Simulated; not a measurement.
The same path of BFH$_{7}$NSi (11 atoms, charge 0, multiplicity 1) was run 3 times with different band settings. Lost on the way: B1–F2, N5–H11. Made: F2–H11.

These are results of RKS PBE-D4/cc-pVDZ, not measurements.

Relaxed end points:

```xyz
11
Properties=species:S:1:pos:R:3
B 0.154 -0.364 0.041
F -0.301 0.879 0.547
H 1.393 -0.457 0.016
H -0.415 -0.741 -0.985
N -0.315 -1.452 1.245
H -0.972 -2.156 0.881
Si 1.215 -2.169 1.970
H 1.909 -2.912 0.871
H 1.993 -1.020 2.528
H 0.811 -3.123 3.071
H -0.839 -0.876 1.924
```

```xyz
11
Properties=species:S:1:pos:R:3
B 0.243 -0.739 -0.392
F -0.538 0.309 2.465
H 1.224 -0.030 -0.317
H -0.551 -0.664 -1.309
N 0.012 -1.686 0.640
H -0.789 -2.317 0.520
Si 1.185 -2.141 1.946
H 1.871 -3.423 1.541
H 2.171 -1.021 2.060
H 0.422 -2.380 3.219
H -0.616 -0.299 1.736
```

Common settings: spring 5.0 eV/Å²; optimiser quadratic models (default); start path through a guess of the saddle point; force threshold 0.05 eV/Å; iteration limit 60; end points relaxed.

| run | movable images | climbing image |
| --- | --- | --- |
| 1 | 5 | yes |
| 2 | 4 | no |
| 3 | 3 | no |

(1) What does each run give, and how far can it be trusted?

Answers

(1) Run 1: converged after 15 iterations, highest image 1.020 eV above the first end. The profile has 2 maxima (images 1, 4) with wells between them (image 2): this band takes more than one step, which may be the mechanism or a detour left from its start path. A vibrational analysis at the climbing image gives one clearly imaginary mode, 468i cm⁻¹: a first-order saddle point.
Run 2: converged after 26 iterations, highest image 0.869 eV above the first end. No image climbed, so the highest image needn't sit at the top of the path.
Run 3: converged after 12 iterations, highest image 0.846 eV above the first end. No image climbed, so the highest image needn't sit at the top of the path. So few images can step over the top or miss a turn of the path.
The orbitals stay closed-shell, which can raise the energy where a bond breaks towards radicals; this wasn't checked here.

Wall time of the runs: PBE-D4/cc-pVDZ relaxation (2 runs, 11 atoms), 21 to 26 s each; PBE-D4/cc-pVDZ vibrational analysis, 57 s; PBE-D4/cc-pVDZ path search (3 runs, 11 atoms), 56 s to 2.5 min each. They ran on 2 threads of Arm Neoverse V2. Launch command: `dft run input.yaml --threads 2 --pin off --max-ram 3072MiB --backend cpu --events-out ev --progress --plain --runs-dir out`. The times give a sense of scale, and aren't a controlled comparison. The hosts were shared, so the times are rough. The program was a development build.
